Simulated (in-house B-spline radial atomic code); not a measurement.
Checks on a self-consistent run for the protactinium ion Pa⁶⁺, [Xe] 4f14 5d10 6s2 (6p1/2)1 (6p3/2)4. Level of theory: Dirac-Hartree-Fock, average of the jj configuration, Fermi nucleus of rms radius 5.69952 fm; calculated with a radial B-spline atomic code at the basis-set limit.

```
orbital  q       ε (Eh)     <1/r>         <r²>  small-component weight
  1s1/2  2  -4170.43580   120.093  0.000270169                 0.12408
  2s1/2  2   -784.66981    30.301   0.00398511                0.029199
  2p1/2  2   -755.42807   30.2149    0.0027592                0.029303
  2p3/2  4   -622.04941   22.4891   0.00392255                0.024902
  3s1/2  2   -202.37386   11.0506    0.0257264                0.010024
  3p1/2  2   -189.12457   10.9458    0.0231894               0.0099655
  3p3/2  4   -158.16357   8.91449    0.0292922               0.0086906
  3d3/2  4   -137.21614   8.79692    0.0220821               0.0085449
  3d5/2  6   -130.94813   8.38117    0.0237113               0.0082196
  4s1/2  2    -54.81490   4.72078     0.119636               0.0035956
  4p1/2  2    -48.82169   4.60872     0.119737               0.0034948
  4p3/2  4    -40.69618   3.93476     0.146424               0.0030408
  4d3/2  4    -31.09312   3.74668     0.146593               0.0028209
  4d5/2  6    -29.58375   3.60165     0.155277               0.0027012
  4f5/2  6    -16.93421   3.31702     0.150808               0.0023381
  4f7/2  8    -16.55069   3.26263     0.155169               0.0022889
  5s1/2  2    -14.62335   2.06322     0.523811               0.0011078
  5p1/2  2    -12.21015   1.95182     0.572856               0.0010179
  5p3/2  4    -10.32459   1.71637     0.692709              0.00087493
  5d3/2  4     -6.64345   1.50277     0.874705              0.00069734
  5d5/2  6     -6.36011   1.44724     0.931175              0.00065868
  6s1/2  2     -4.37285  0.911755      2.35207              0.00029735
  6p1/2  1     -3.59740  0.841623      2.73941              0.00026253
  6p3/2  4     -3.15726  0.747183      3.31434              0.00021736
```

Electron-electron repulsion V_ee = 9517.2918 hartree.

**Question.** What total energy follows from the eigenvalues?

**Answer.** The eigenvalues count the repulsion twice, so E = Σqε - V_ee = -17750.085 - 9517.292 = -27267.377 hartree; the run printed -27267.377.

**Question.** Does the Dirac virial theorem hold?

**Answer.** For a point nucleus E = -2c²Σq·w, with w the small-component weight. Here Σq·w = 0.7254 and c = 137.0360, so the ratio E/(-2c²Σq·w) is 1.000840; the finite nucleus accounts for the departure from 1.

**Question.** What diamagnetic shielding (Lamb formula) and susceptibility (Langevin formula) do the radii give?

**Answer.** σ = (α²/3)Σq<1/r> = 768.541/(3·137.036²) = 13642 ppm, and χ = -0.79199×10⁻⁶·Σq<r²> = -31.64×10⁻⁶ cm³/mol with Σq<r²> = 39.955 bohr². Both are non-relativistic formulas without the paramagnetism of open shells; for so heavy an element the full relativistic shielding is larger by tens of per cent and can be twice as large.

The run behind this took 1.1 s (wall time) on one thread (processor not recorded).
